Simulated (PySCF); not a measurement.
Bond dissociation energies of `C=N[SiH2]Cl` (CH4ClNSi)

Molecule: `C=N[SiH2]Cl` (CH4ClNSi). Atom numbers as in the mapped SMILES `[CH2:1]=[N:2][SiH2:3][Cl:4]`.

Computed at M06-2X/def2-TZVP // PBE0-D3(BJ)/def2-SVP with PySCF (density fitting, grid level 3). Thermal corrections: PBE0-D3(BJ)/def2-SVP frequencies, unscaled, ideal gas at 298.15 K and 1 bar, quasi-RRHO entropy.

```jsonl
{"bond": "N2–Si3", "r / Å": "1.747", "radicals": "C=[N] + [SiH2]Cl", "BDE(298 K) / kcal/mol": "84.2", "BDFE / kcal/mol": "72.0", "D₀ / kcal/mol": "83.2", "Dₑ / kcal/mol": "88.1"}
{"bond": "Si3–H", "r / Å": "1.496", "radicals": "C=N[SiH]Cl + H•", "BDE(298 K) / kcal/mol": "89.2", "BDFE / kcal/mol": "80.6", "D₀ / kcal/mol": "87.7", "Dₑ / kcal/mol": "93.7"}
{"bond": "C1–H", "r / Å": "1.112", "radicals": "[CH]=N[SiH2]Cl + H•", "BDE(298 K) / kcal/mol": "91.0", "BDFE / kcal/mol": "82.3", "D₀ / kcal/mol": "89.5", "Dₑ / kcal/mol": "97.8"}
{"bond": "Si3–Cl4", "r / Å": "2.061", "radicals": "C=N[SiH2] + Cl•", "BDE(298 K) / kcal/mol": "110.5", "BDFE / kcal/mol": "100.4", "D₀ / kcal/mol": "109.5", "Dₑ / kcal/mol": "112.3"}
```

Homolysis to relaxed radicals in the gas phase; the table need not hold every single bond outside rings.

Weakest of these: N2–Si3 (84.2 kcal/mol); strongest: Si3–Cl4 (110.5 kcal/mol).

Caveats: spin-orbit coupling is left out of the energies, which matters for open shells on the heavier atoms; the order of Si3–H and C1–H is undecided: the gaps lie inside the method's error (some 10 kJ/mol, one structure a species); radicals beside a multiple bond are drawn in one resonance form, and their spin spreads.

Cost: the PySCF run behind this (8 atoms in its input) took 8.2 min on one thread of Intel Xeon 6975P-C, with a peak memory of 0.58 GiB. The host was shared, so the time is rough.
